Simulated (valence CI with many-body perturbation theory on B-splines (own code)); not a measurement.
# Md XXX in brief

Computed by configuration interaction combined with many-body perturbation theory (CI+MBPT): four valence electrons over a frozen Dirac-Fock core [Xe] 4f14, a basis of 7 s, 7 p, 8 d, 6 f, 4 g, 1 h functions for each j, with the one-electron correlation potential Σ1, the two-electron term Σ2, the three-electron term Σ3, Breit, model QED; selected CI, second order for the rest, scaled by the run's own slope (own B-spline code, finite nucleus).

No measured spectrum was set against this ion. As an estimate, large intervals hold to a few tenths of a per cent, small ones and those within an open d or f shell to about a per cent. Only levels of the ground parity were solved; by the run's estimate the other parity begins above the list, which can be wrong where configurations are misplaced.

Levels are named by their leading jj configuration (3d3/2^4 stands for four electrons in 3d with j = 3/2), which in mixed levels can hold well under half, so a name can repeat and another be missing.

Rates and lifetimes use the calculated energies. Strong lines usually hold to 10 to 20 %, long lifetimes can be off by a factor of two.

**Question.** What is the ground level?

**Answer.** (5d3/2^4) J=0, composition 60 % 5d⁴ ³P + 26 % 5d⁴ ⁵D + 14 % 5d⁴ ¹S.

**Question.** How well does LS coupling describe the low levels?

**Answer.** Among the lowest 20 levels the leading LS term, summed over configurations, holds 48 % on average. For single configurations the figures are 48 % in LS and 97 % in jj coupling. Terms mix most in the J = 4 level at 171200 cm⁻¹, where the leading one holds 28 %.

**Question.** Name the longest-lived excited levels whose lifetime is computed, and their main decay.

**Answer.** (5d3/2^3 5d5/2) J=3 at 182250 cm⁻¹ lives 70.2 ms, mostly by M1 to (5d3/2^3 5d5/2) J=4. The lifetime of (5d3/2^3 5d5/2) J=4 is too uncertain to give, and may be longer.

**Question.** What is the ionisation energy?

**Answer.** 886.34 eV; NIST lists 885 ± 4 eV (theoretical).

Run time: the run behind this needed 72 s of wall time on one thread of Arm Neoverse V2. The host was shared, so the time is rough.
